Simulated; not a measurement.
System: BNH3, net charge -1, singlet state. SMILES: [BH-]N
Geometry from a B3LYP-D3(BJ)/def2-TZVP optimisation:
```xyz
5

B     -0.9147    -0.1015    -0.0247
N      0.5224    -0.0641     0.0104
H     -1.2697     1.0982     0.0032
H      1.1200     0.7668     0.0496
H      1.0669    -0.9088    -0.0023
```
Charge -1, spin multiplicity 1.

Computed values are from the program. Correlated levels leave the core frozen; radicals and triplets are spin-unrestricted; no spin-orbit term is included. Non-relativistic. CBS marks a two-point X^-3 extrapolation of the correlation energy; Hartree-Fock from the larger set.

In the largest basis the Hartree-Fock reference is not the lowest determinant (it is unstable), so HF and MP2 rows are strained. 

Problem. What is the T1 diagnostic at CCSD/def2-QZVPPD?

Solution. 0.019.

Problem. What is the entropy, 298 K, 1 atm at B3LYP-D3(BJ)/def2-TZVP?

Solution. 55.4 cal/(mol K), RRHO.

Problem. What is the total energy at CCSD(T)/CBS(def2-TZVPPD,def2-QZVPPD)?

Solution. -81.2427 Eh.

Problem. What is the zero-point energy at B3LYP-D3(BJ)/def2-TZVP, harmonic?

Solution. 21.4 kcal/mol.

Problem. What is the highest harmonic wavenumber at B3LYP-D3(BJ)/def2-TZVP?

Solution. 3597 cm⁻¹.
